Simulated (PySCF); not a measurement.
# Finite-field polarisability of N²⁺ (nitrogen, charge +2)

[He] 2s2 2p1, 2P determinant. Calculation: PySCF 2.14, in dyall-acv3z; scalar relativity by spin-free X2C-1e. Frozen: 1s2. Energy changes in a uniform field (μhartree):

```
axis  F (au)        HF       MP2      CCSD   CCSD(T)
   x  0.0084   -99.350   -90.847   -88.206   -88.148
   x  0.0168  -397.373  -363.461  -352.850  -352.615
   y   0.009  -100.669   -94.923   -91.328   -91.279
   y   0.018  -402.640  -379.685  -365.309  -365.114
```

By symmetry the remaining axis equals x.

(1) Derive α along x at CCSD(T) from the two fields.

(2) And the mean polarisability at each level?

## Answers

(1) With ΔE = −αF²/2 − γF⁴/24, α = −(16 ΔE(F) − ΔE(2F))/(6F²) = 2.498 bohr³.

(2) The components xx, yy, zz at CCSD(T) are 2.498, 2.254, 2.498, the third axis being equal by symmetry to one of the two computed. Means: HF 2.706, MP2 2.498, CCSD 2.418, CCSD(T) 2.417 bohr³.
